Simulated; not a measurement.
# Nudged elastic band run: CH6BFO

Input file:

```yaml
crystal:
  periodic: [false, false, false]
  atoms:
    - { symbol: B, position_ang: [0.086954, 0.340702, 0.276468] }
    - { symbol: C, position_ang: [-0.218048, 0.326006, 1.803978] }
    - { symbol: H, position_ang: [-1.244973, 0.665226, 1.993139] }
    - { symbol: H, position_ang: [-0.079382, -0.664996, 2.24522] }
    - { symbol: H, position_ang: [0.42983, 1.043655, 2.325223] }
    - { symbol: O, position_ang: [0.507208, -0.823093, -0.316043] }
    - { symbol: H, position_ang: [0.679175, -0.739453, -1.261772] }
    - { symbol: H, position_ang: [-0.020737, 1.31484, -0.423123] }
    - { symbol: F, position_ang: [0.597123, -2.816029, 1.437688] }
    - { symbol: H, position_ang: [0.61785, -2.216157, 0.70942] }
basis:
  gaussian: { orbitals: "6-31G*" }
hamiltonian:
  xc: pbe0
  dispersion: d4
neb:
  order_check: false
  images: 9
  f_tol: 0.05
  max_iterations: 60
  final_atoms:
    - { symbol: B, position_ang: [0.37312674, -0.72664609, -1.20143875] }
    - { symbol: C, position_ang: [-0.21807781, -0.15575977, 2.59796784] }
    - { symbol: H, position_ang: [-0.77188791, -0.25571295, 3.5345469] }
    - { symbol: H, position_ang: [0.85313425, -0.20213463, 2.81846416] }
    - { symbol: H, position_ang: [-0.46668127, 0.80736769, 2.14237532] }
    - { symbol: O, position_ang: [1.03213181, 0.22969284, -0.52225555] }
    - { symbol: H, position_ang: [0.96653715, 0.11084327, 0.43675242] }
    - { symbol: H, position_ang: [0.35209684, -0.70428779, -2.39479546] }
    - { symbol: F, position_ang: [-0.26590554, -1.70225082, -0.54716029] }
    - { symbol: H, position_ang: [-0.49947426, -0.97041074, 1.92574141] }
  initial_path:
    images:
      - { positions_ang: [[0.086954, 0.340702, 0.276468], [-0.218048, 0.326006, 1.803978], [-1.244973, 0.665226, 1.993139], [-0.079382, -0.664996, 2.24522], [0.42983, 1.043655, 2.325223], [0.507208, -0.823093, -0.316043], [0.679175, -0.739453, -1.261772], [-0.020737, 1.31484, -0.423123], [0.597123, -2.816029, 1.437688], [0.61785, -2.216157, 0.70942]] }
      - { positions_ang: [[0.09271687, 0.28032883, 0.22246013], [-0.16592109, 0.26072728, 1.83411442], [-1.19875997, 0.51492669, 2.05132761], [0.06020789, -0.70640989, 2.26209253], [0.44014128, 1.02188715, 2.33233992], [0.67215223, -0.70233398, -0.38457949], [0.827012, -0.83371646, -1.17551375], [-0.18977066, 1.1079948, -0.46272212], [0.38890196, -2.53478047, 1.24365064], [0.42831949, -1.97792296, 0.8670281]] }
      - { positions_ang: [[0.09847975, 0.21995565, 0.16845225], [-0.11379418, 0.19544857, 1.86425085], [-1.15254693, 0.36462738, 2.10951622], [0.19979778, -0.74782378, 2.27896506], [0.45045255, 1.0001193, 2.33945684], [0.83709647, -0.58157496, -0.45311598], [0.974849, -0.92797991, -1.08925549], [-0.35880432, 0.9011496, -0.50232123], [0.18068091, -2.25353195, 1.04961328], [0.23878898, -1.73968891, 1.0246362]] }
      - { positions_ang: [[0.10424262, 0.15958248, 0.11444438], [-0.06166727, 0.13016985, 1.89438727], [-1.1063339, 0.21432807, 2.16770483], [0.33938766, -0.78923767, 2.29583759], [0.46076383, 0.97835145, 2.34657376], [1.0020407, -0.46081594, -0.52165246], [1.122686, -1.02224337, -1.00299724], [-0.52783798, 0.69430441, -0.54192035], [-0.02754013, -1.97228342, 0.85557592], [0.04925847, -1.50145487, 1.1822443]] }
      - { positions_ang: [[0.1100055, 0.09920931, 0.06043651], [-0.00954037, 0.06489114, 1.9245237], [-1.06012086, 0.06402876, 2.22589343], [0.47897755, -0.83065156, 2.31271013], [0.4710751, 0.9565836, 2.35369068], [1.16698494, -0.34005692, -0.59018895], [1.270523, -1.11650683, -0.91673898], [-0.69687164, 0.48745921, -0.58151947], [-0.23576118, -1.69103489, 0.66153855], [-0.14027204, -1.26322082, 1.3398524]] }
      - { positions_ang: [[0.11576837, 0.03883614, 0.00642863], [0.04258654, -0.00038758, 1.95466012], [-1.01390783, -0.08627055, 2.28408204], [0.61856744, -0.87206545, 2.32958266], [0.48138638, 0.93481575, 2.36080761], [1.33192917, -0.2192979, -0.65872544], [1.41836, -1.21077028, -0.83048073], [-0.8659053, 0.28061401, -0.62111858], [-0.44398222, -1.40978637, 0.46750119], [-0.32980255, -1.02498678, 1.4974605]] }
      - { positions_ang: [[0.16724004, -0.11426031, -0.23514484], [-0.00954633, -0.03146201, 2.08332166], [-0.96550385, -0.12015903, 2.53417501], [0.6654808, -0.73807929, 2.42735896], [0.29177285, 0.90932614, 2.31712115], [1.2719697, -0.12949975, -0.63143146], [1.32799543, -0.94644757, -0.5770341], [-0.62230487, 0.08363365, -0.97585396], [-0.40836689, -1.46827926, 0.2645689], [-0.36373689, -1.01407157, 1.58311668]] }
      - { positions_ang: [[0.21871172, -0.26735676, -0.47671832], [-0.0616792, -0.06253645, 2.21198321], [-0.91709986, -0.15404751, 2.78426799], [0.71239416, -0.60409312, 2.52513526], [0.10215932, 0.88383653, 2.27343469], [1.21201023, -0.0397016, -0.60413748], [1.23763086, -0.68212486, -0.32358747], [-0.37870445, -0.11334671, -1.33058933], [-0.37275155, -1.52677215, 0.0616366], [-0.39767123, -1.00315636, 1.66877286]] }
      - { positions_ang: [[0.27018339, -0.4204532, -0.7182918], [-0.11381207, -0.09361089, 2.34064475], [-0.86869588, -0.18793599, 3.03436096], [0.75930753, -0.47010696, 2.62291156], [-0.08745421, 0.85834691, 2.22974823], [1.15205075, 0.05009655, -0.57684351], [1.14726629, -0.41780215, -0.07014084], [-0.13510402, -0.31032707, -1.68532471], [-0.33713621, -1.58526504, -0.1412957], [-0.43160558, -0.99224115, 1.75442905]] }
      - { positions_ang: [[0.32165507, -0.57354965, -0.95986528], [-0.16594494, -0.12468533, 2.46930629], [-0.82029189, -0.22182447, 3.28445393], [0.80622089, -0.3361208, 2.72068786], [-0.27706774, 0.8328573, 2.18606177], [1.09209128, 0.1398947, -0.54954953], [1.05690172, -0.15347944, 0.18330579], [0.10849641, -0.50730743, -2.04006008], [-0.30152088, -1.64375793, -0.34422799], [-0.46553992, -0.98132595, 1.84008523]] }
      - { positions_ang: [[0.37312674, -0.72664609, -1.20143875], [-0.21807781, -0.15575977, 2.59796784], [-0.77188791, -0.25571295, 3.5345469], [0.85313425, -0.20213463, 2.81846416], [-0.46668127, 0.80736769, 2.14237532], [1.03213181, 0.22969284, -0.52225555], [0.96653715, 0.11084327, 0.43675242], [0.35209684, -0.70428779, -2.39479546], [-0.26590554, -1.70225082, -0.54716029], [-0.49947426, -0.97041074, 1.92574141]] }
```

Command:

```bash
$ dft run input.yaml --threads 1 --pin off --max-ram 2048MiB --backend cpu --events-out ev --progress --plain --runs-dir out
```

Output, in part (warnings, iteration lines):

```
NEB end point (image 0): max|allowed force component| = 5.647e-3 eV/Å (the criterion of neb.relax_end_points is 1.000e-2)
NEB end point (image 10): max|allowed force component| = 2.537e-2 eV/Å (the criterion of neb.relax_end_points is 1.000e-2)
NEB iter   1: max|band force component| = 1.489e2 eV/Å  barrier→ = 21.1696 eV  barrier← = 22.8049 eV  Δτ_max = 0.2000 Å  (265 SCF iters)
NEB iter   2: max|band force component| = 1.635e1 eV/Å  barrier→ = 2.9847 eV  barrier← = 4.6200 eV  Δτ_max = 0.2000 Å  (271 SCF iters)
NEB iter   3: max|band force component| = 1.065e1 eV/Å  barrier→ = 1.7566 eV  barrier← = 3.3918 eV  Δτ_max = 0.2000 Å  (247 SCF iters)
NEB iter   4: max|band force component| = 4.038e0 eV/Å  barrier→ = 1.4209 eV  barrier← = 3.0561 eV  Δτ_max = 0.2000 Å  (262 SCF iters)
NEB iter   5: max|band force component| = 2.333e0 eV/Å  barrier→ = 1.2807 eV  barrier← = 2.9160 eV  Δτ_max = 0.2000 Å  (243 SCF iters)
NEB iter   6: max|band force component| = 1.655e0 eV/Å  barrier→ = 1.2760 eV  barrier← = 2.9113 eV  Δτ_max = 0.1978 Å  (244 SCF iters)
NEB iter   7: max|band force component| = 3.117e0 eV/Å  barrier→ = 1.2539 eV  barrier← = 2.8892 eV  Δτ_max = 0.0997 Å  (242 SCF iters)
NEB iter   8: max|band force component| = 3.322e0 eV/Å  barrier→ = 1.2212 eV  barrier← = 2.8565 eV  Δτ_max = 0.0499 Å  (241 SCF iters)
NEB iter   9: max|band force component| = 1.147e0 eV/Å  barrier→ = 1.2211 eV  barrier← = 2.8564 eV  Δτ_max = 0.1013 Å  (234 SCF iters)
NEB iter  10: max|band force component| = 4.063e-1 eV/Å  barrier→ = 1.2202 eV  barrier← = 2.8554 eV  CI = image 5  Δτ_max = 0.2000 Å  (237 SCF iters)
NEB iter  11: max|band force component| = 7.488e-1 eV/Å  barrier→ = 1.1938 eV  barrier← = 2.8290 eV  CI = image 5  Δτ_max = 0.1027 Å  (227 SCF iters)
NEB iter  12: max|band force component| = 1.319e0 eV/Å  barrier→ = 1.0393 eV  barrier← = 2.6745 eV  CI = image 5  Δτ_max = 0.0501 Å  (228 SCF iters)
NEB iter  13: max|band force component| = 9.069e-1 eV/Å  barrier→ = 0.9531 eV  barrier← = 2.5884 eV  CI = image 5  Δτ_max = 0.0999 Å  (226 SCF iters)
NEB iter  14: max|band force component| = 1.025e0 eV/Å  barrier→ = 0.9085 eV  barrier← = 2.5437 eV  CI = image 5  Δτ_max = 0.1919 Å  (232 SCF iters)
NEB iter  15: max|band force component| = 2.006e0 eV/Å  barrier→ = 0.6000 eV  barrier← = 2.2352 eV  CI = image 4  Δτ_max = 0.0995 Å  (239 SCF iters)
NEB iter  16: max|band force component| = 1.132e0 eV/Å  barrier→ = 0.6576 eV  barrier← = 2.2928 eV  CI = image 4  Δτ_max = 0.1704 Å  (236 SCF iters)
NEB iter  17: max|band force component| = 1.421e0 eV/Å  barrier→ = 0.8337 eV  barrier← = 2.4690 eV  CI = image 6  Δτ_max = 0.1976 Å  (230 SCF iters)
NEB iter  18: max|band force component| = 1.103e0 eV/Å  barrier→ = 1.2996 eV  barrier← = 2.9349 eV  CI = image 6  Δτ_max = 0.1965 Å  (236 SCF iters)
NEB iter  19: max|band force component| = 1.885e0 eV/Å  barrier→ = 1.4223 eV  barrier← = 3.0576 eV  CI = image 6  Δτ_max = 0.1002 Å  (247 SCF iters)
NEB iter  20: max|band force component| = 1.231e0 eV/Å  barrier→ = 1.3282 eV  barrier← = 2.9634 eV  CI = image 6  Δτ_max = 0.1594 Å  (228 SCF iters)
NEB iter  21: max|band force component| = 7.684e-1 eV/Å  barrier→ = 1.2481 eV  barrier← = 2.8833 eV  CI = image 6  Δτ_max = 0.1219 Å  (232 SCF iters)
NEB iter  22: max|band force component| = 5.753e-1 eV/Å  barrier→ = 1.2035 eV  barrier← = 2.8388 eV  CI = image 6  Δτ_max = 0.1701 Å  (230 SCF iters)
NEB iter  23: max|band force component| = 2.620e-1 eV/Å  barrier→ = 1.1821 eV  barrier← = 2.8174 eV  CI = image 6  Δτ_max = 0.1998 Å  (223 SCF iters)
NEB iter  24: max|band force component| = 3.081e-1 eV/Å  barrier→ = 1.1790 eV  barrier← = 2.8143 eV  CI = image 6  Δτ_max = 0.0983 Å  (223 SCF iters)
NEB iter  25: max|band force component| = 2.132e-1 eV/Å  barrier→ = 1.1788 eV  barrier← = 2.8140 eV  CI = image 6  Δτ_max = 0.1005 Å  (209 SCF iters)
NEB iter  26: max|band force component| = 2.023e-1 eV/Å  barrier→ = 1.1786 eV  barrier← = 2.8138 eV  CI = image 6  Δτ_max = 0.0992 Å  (208 SCF iters)
NEB iter  27: max|band force component| = 2.698e-1 eV/Å  barrier→ = 1.1784 eV  barrier← = 2.8137 eV  CI = image 6  Δτ_max = 0.0491 Å  (213 SCF iters)
NEB iter  28: max|band force component| = 3.249e-1 eV/Å  barrier→ = 1.1784 eV  barrier← = 2.8136 eV  CI = image 6  Δτ_max = 0.0245 Å  (201 SCF iters)
NEB iter  29: max|band force component| = 1.783e-1 eV/Å  barrier→ = 1.1783 eV  barrier← = 2.8136 eV  CI = image 6  Δτ_max = 0.0504 Å  (193 SCF iters)
NEB iter  30: max|band force component| = 1.416e-1 eV/Å  barrier→ = 1.1783 eV  barrier← = 2.8135 eV  CI = image 6  Δτ_max = 0.0501 Å  (197 SCF iters)
NEB iter  31: max|band force component| = 1.771e-1 eV/Å  barrier→ = 1.1783 eV  barrier← = 2.8135 eV  CI = image 6  Δτ_max = 0.0500 Å  (194 SCF iters)
NEB iter  32: max|band force component| = 2.181e-1 eV/Å  barrier→ = 1.1782 eV  barrier← = 2.8135 eV  CI = image 6  Δτ_max = 0.0498 Å  (192 SCF iters)
NEB iter  33: max|band force component| = 2.411e-1 eV/Å  barrier→ = 1.1782 eV  barrier← = 2.8135 eV  CI = image 6  Δτ_max = 0.0991 Å  (193 SCF iters)
NEB iter  34: max|band force component| = 2.754e-1 eV/Å  barrier→ = 1.1782 eV  barrier← = 2.8135 eV  CI = image 6  Δτ_max = 0.1980 Å  (197 SCF iters)
NEB iter  35: max|band force component| = 3.710e-1 eV/Å  barrier→ = 1.1782 eV  barrier← = 2.8135 eV  CI = image 6  Δτ_max = 0.0993 Å  (199 SCF iters)
NEB iter  36: max|band force component| = 5.691e-1 eV/Å  barrier→ = 1.1782 eV  barrier← = 2.8135 eV  CI = image 6  Δτ_max = 0.0496 Å  (196 SCF iters)
NEB iter  37: max|band force component| = 1.921e-1 eV/Å  barrier→ = 1.1782 eV  barrier← = 2.8135 eV  CI = image 6  Δτ_max = 0.0994 Å  (190 SCF iters)
NEB iter  38: max|band force component| = 3.224e-1 eV/Å  barrier→ = 1.1782 eV  barrier← = 2.8135 eV  CI = image 6  Δτ_max = 0.0496 Å  (195 SCF iters)
NEB iter  39: max|band force component| = 2.464e-1 eV/Å  barrier→ = 1.1782 eV  barrier← = 2.8135 eV  CI = image 6  Δτ_max = 0.0991 Å  (182 SCF iters)
NEB iter  40: max|band force component| = 3.178e-1 eV/Å  barrier→ = 1.1782 eV  barrier← = 2.8135 eV  CI = image 6  Δτ_max = 0.1974 Å  (196 SCF iters)
NEB iter  41: max|band force component| = 2.530e-1 eV/Å  barrier→ = 1.1782 eV  barrier← = 2.8135 eV  CI = image 6  Δτ_max = 0.1965 Å  (201 SCF iters)
NEB iter  42: max|band force component| = 3.075e-1 eV/Å  barrier→ = 1.1782 eV  barrier← = 2.8135 eV  CI = image 6  Δτ_max = 0.1021 Å  (200 SCF iters)
NEB iter  43: max|band force component| = 3.134e-1 eV/Å  barrier→ = 1.1782 eV  barrier← = 2.8135 eV  CI = image 6  Δτ_max = 0.0984 Å  (199 SCF iters)
NEB iter  44: max|band force component| = 2.131e-1 eV/Å  barrier→ = 1.1782 eV  barrier← = 2.8135 eV  CI = image 6  Δτ_max = 0.1944 Å  (194 SCF iters)
NEB iter  45: max|band force component| = 3.873e-1 eV/Å  barrier→ = 1.1782 eV  barrier← = 2.8135 eV  CI = image 6  Δτ_max = 0.0981 Å  (193 SCF iters)
NEB iter  46: max|band force component| = 3.754e-1 eV/Å  barrier→ = 1.1782 eV  barrier← = 2.8135 eV  CI = image 6  Δτ_max = 0.0495 Å  (189 SCF iters)
NEB iter  47: max|band force component| = 2.567e-1 eV/Å  barrier→ = 1.1782 eV  barrier← = 2.8135 eV  CI = image 6  Δτ_max = 0.0498 Å  (186 SCF iters)
NEB iter  48: max|band force component| = 4.395e-1 eV/Å  barrier→ = 1.1782 eV  barrier← = 2.8135 eV  CI = image 6  Δτ_max = 0.0249 Å  (186 SCF iters)
NEB iter  49: max|band force component| = 3.249e-1 eV/Å  barrier→ = 1.1782 eV  barrier← = 2.8135 eV  CI = image 6  Δτ_max = 0.0500 Å  (177 SCF iters)
NEB iter  50: max|band force component| = 2.564e-1 eV/Å  barrier→ = 1.1782 eV  barrier← = 2.8135 eV  CI = image 6  Δτ_max = 0.0499 Å  (182 SCF iters)
NEB iter  51: max|band force component| = 3.216e-1 eV/Å  barrier→ = 1.1782 eV  barrier← = 2.8135 eV  CI = image 6  Δτ_max = 0.0495 Å  (185 SCF iters)
NEB iter  52: max|band force component| = 3.095e-1 eV/Å  barrier→ = 1.1782 eV  barrier← = 2.8135 eV  CI = image 6  Δτ_max = 0.0496 Å  (184 SCF iters)
NEB iter  53: max|band force component| = 2.807e-1 eV/Å  barrier→ = 1.1782 eV  barrier← = 2.8135 eV  CI = image 6  Δτ_max = 0.0989 Å  (182 SCF iters)
NEB iter  54: max|band force component| = 4.207e-1 eV/Å  barrier→ = 1.1782 eV  barrier← = 2.8135 eV  CI = image 6  Δτ_max = 0.1957 Å  (179 SCF iters)
NEB iter  55: max|band force component| = 4.412e-1 eV/Å  barrier→ = 1.1782 eV  barrier← = 2.8135 eV  CI = image 6  Δτ_max = 0.2000 Å  (184 SCF iters)
NEB iter  56: max|band force component| = 6.803e-1 eV/Å  barrier→ = 1.1782 eV  barrier← = 2.8135 eV  CI = image 6  Δτ_max = 0.1009 Å  (195 SCF iters)
NEB iter  57: max|band force component| = 3.433e-1 eV/Å  barrier→ = 1.1782 eV  barrier← = 2.8135 eV  CI = image 6  Δτ_max = 0.1971 Å  (187 SCF iters)
NEB iter  58: max|band force component| = 2.497e-1 eV/Å  barrier→ = 1.1782 eV  barrier← = 2.8135 eV  CI = image 6  Δτ_max = 0.1949 Å  (184 SCF iters)
NEB iter  59: max|band force component| = 2.695e-1 eV/Å  barrier→ = 1.1782 eV  barrier← = 2.8135 eV  CI = image 6  Δτ_max = 0.0995 Å  (193 SCF iters)
NEB iter  60: max|band force component| = 1.881e-1 eV/Å  barrier→ = 1.1782 eV  barrier← = 2.8135 eV  CI = image 6  Δτ_max = 0.0991 Å  (181 SCF iters)
Error: NEB band did not converge after 60 iterations: max|band force component| = 1.88e-1 eV/Å (threshold 5.0e-2); raise `neb.max_iterations` in a new run, which can start from the last band evaluated (`neb.initial_path`, with `crystal.atoms` and `neb.final_atoms` set to its first and last images), …
```

It did not converge within its limit. The band didn't meet its force threshold, so its energies are provisional: the largest band force was still 0.19 eV/Å, and over the last iterations the top stayed at 1.18 eV. The orbitals stay closed-shell, which can raise the energy where a bond breaks towards radicals; this wasn't checked here.

Final band (atoms are numbered from 1 in the order of the input):

```json
{"image": "0", "path coordinate (Å)": "0.00", "energy (eV)": "0.00", "B1–C2 (Å)": "1.56", "F9–H10 (Å)": "0.94", "B1–F9 (Å)": "3.40"}
{"image": "1", "path coordinate (Å)": "1.49", "energy (eV)": "0.07", "B1–C2 (Å)": "1.56", "F9–H10 (Å)": "0.94", "B1–F9 (Å)": "3.09"}
{"image": "2", "path coordinate (Å)": "2.99", "energy (eV)": "0.21", "B1–C2 (Å)": "1.56", "F9–H10 (Å)": "0.94", "B1–F9 (Å)": "2.81"}
{"image": "3", "path coordinate (Å)": "4.48", "energy (eV)": "0.16", "B1–C2 (Å)": "1.57", "F9–H10 (Å)": "0.93", "B1–F9 (Å)": "2.84"}
{"image": "4", "path coordinate (Å)": "5.96", "energy (eV)": "0.23", "B1–C2 (Å)": "1.56", "F9–H10 (Å)": "0.93", "B1–F9 (Å)": "2.66"}
{"image": "5", "path coordinate (Å)": "7.44", "energy (eV)": "0.32", "B1–C2 (Å)": "1.58", "F9–H10 (Å)": "0.93", "B1–F9 (Å)": "2.59"}
{"image": "6", "path coordinate (Å)": "8.92", "energy (eV)": "1.18", "B1–C2 (Å)": "1.76", "F9–H10 (Å)": "1.14", "B1–F9 (Å)": "1.68"}
{"image": "7", "path coordinate (Å)": "10.12", "energy (eV)": "-1.32", "B1–C2 (Å)": "2.66", "F9–H10 (Å)": "2.00", "B1–F9 (Å)": "1.35"}
{"image": "8", "path coordinate (Å)": "11.31", "energy (eV)": "-1.60", "B1–C2 (Å)": "3.41", "F9–H10 (Å)": "2.58", "B1–F9 (Å)": "1.34"}
{"image": "9", "path coordinate (Å)": "12.51", "energy (eV)": "-1.62", "B1–C2 (Å)": "3.73", "F9–H10 (Å)": "2.58", "B1–F9 (Å)": "1.34"}
{"image": "10", "path coordinate (Å)": "13.70", "energy (eV)": "-1.64", "B1–C2 (Å)": "3.89", "F9–H10 (Å)": "2.59", "B1–F9 (Å)": "1.34"}
```

Time of the run: 21 min on 1 thread of Arm Neoverse V1, on a shared host, peak memory 0.14 GiB.
